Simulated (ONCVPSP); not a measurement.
## Pseudopotential generation for Zr (Z = 40): ONCV, PBE, scalar-relativistic.

zirconium, optimised norm-conserving Vanderbilt (ONCV), made with ONCVPSP 4.0.1 (PBE, scalar-relativistic). Core [Kr], reference 4d3 5s1. Waves: 5s: rc 3.15 bohr, ncon 5, nbas 10, qcut 2.6 1/bohr, 2 projectors, debl 1.2 Ha; p scattering state at 0.04 Ha: rc 3.40 bohr, ncon 3, nbas 7, qcut 2.5 1/bohr, 2 projectors, debl 1.9 Ha; 4d: rc 2.15 bohr, ncon 4, nbas 9, qcut 4.3 1/bohr, 1 projector. Local part: polynomial inside 1.95 bohr (lpopt 2, dvloc0 0 Ha). Core correction: none.

All-electron outer shells of the reference configuration (PBE, scalar-relativistic, ld1.x):

```json
{"shell": "4p", "level (eV)": "-30.51", "outermost node (bohr)": "0.56", "outermost maximum (bohr)": "1.19"}
{"shell": "5s", "level (eV)": "-3.84", "outermost node (bohr)": "1.48", "outermost maximum (bohr)": "3.23"}
{"shell": "4d", "level (eV)": "-2.33", "outermost node (bohr)": "0.58", "outermost maximum (bohr)": "1.65"}
```

(1) Does this generation succeed?

Results:

(1) No. ONCVPSP 4.0.1 stopped with "ERROR pspot: first pseudo wave function has node, program will stop": the optimised pseudo-wave of the first projector has a node, so the radial equation cannot be inverted for a potential. It happened in the s channel.

Cost: the ONCVPSP run behind this lasted 0.49 s of wall time on one thread (processor not recorded).
